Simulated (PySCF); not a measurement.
The calculation used delta-SCF UKS SCAN, pcX-2 on the ionised atom, pcseg-1 elsewhere, spin-free X2C in PySCF. Geometries: PBE0-D3(BJ)/def2-SVP; isolated species, one conformer each. Values against the vacuum level.

(1) Order these sites by rising C 1s binding energy.
A. C5 in `[C-:1]#[N+:2][CH2:3][C:4]#[CH:5]`
B. C4 in `[OH:1][B:2]([OH:3])[CH:4]1[CH2:5][CH2:6]1`
C. C8 in `[CH3:1][B:2]([CH3:3])[C@@H:4]1[CH2:5][CH2:6][AlH:7][CH2:8]1`

(2) Order these sites by rising B 1s binding energy.
A. Boron in `CB(C)[C@@H]1C[CH2][AlH][CH2]1`
B. Boron in `OB(O)C1CC1`
C. Boron in `NCB(O)O`

Results:

(1) C (289.43 eV), B (290.14 eV), A (291.09 eV).

From the lowest up, the atoms are bonded to: C, 2 H and Al (289.43); 2 C, H and B (290.14); C (triple bond) and H (291.09).

(2) A (194.63 eV), B (196.97 eV), C (197.23 eV).

From the lowest up, the atoms are bonded to: 3 C (194.63); 2 O and C (196.97); 2 O and C (197.23).

Timing: 4 timed runs behind this (inputs of 8 to 22 atoms) took 17 s to 5.6 min of wall time each, on one thread of various Arm Neoverse and Intel Xeon processors. The hosts were shared with other jobs, which can slow a run.
